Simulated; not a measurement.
All-electron atom: Mc15+ in [Rn] 5f(5/2: 5, 7/2: 8) 6d(3/2: 1, 5/2: 0) (not the ground configuration). Calculated with a radial shooting solver on a logarithmic mesh with Libxc functionals: Dirac Kohn-Sham, BLYP, spin-unpolarised, spherical densities, finite nucleus; Fermi nuclear charge, rms radius 6.1 fm (estimated from 0.836 A^(1/3) + 0.57 fm).

Normalised radial functions P(r) = r R(r) (large component), r in bohr:

r,6p1/2,5f7/2
0.001198,0.0694,0.0000
0.001831,0.0936,0.0000
0.00282,0.1275,0.0000
0.004343,0.1733,0.0000
0.00669,0.2303,0.0001
0.01031,0.2853,0.0007
0.01575,0.2981,0.0031
0.02426,0.1932,0.0136
0.03736,-0.0871,0.0526
0.05755,-0.3843,0.1725
0.08864,-0.2212,0.4420
0.1355,0.4230,0.7712
0.2086,0.3062,0.6817
0.3214,-0.7092,-0.2906
0.495,-0.0823,-1.3177
0.7625,1.2729,-1.1628
1.175,0.8374,-0.4068
1.795,0.1292,-0.0481
2.765,0.0030,-0.0010

6p1/2: eigenvalue -380.60 eV, 4 radial nodes at r = 0.0334, 0.104, 0.237, 0.506 bohr, <r> = 0.873 bohr, 90 % of the charge inside 1.22 bohr. 5f7/2: eigenvalue -365.12 eV, 1 radial node at r = 0.290 bohr, <r> = 0.643 bohr, 90 % of the charge inside 0.953 bohr.

The calculation behind this needed 0.15 s of wall time on one thread (processor not recorded).
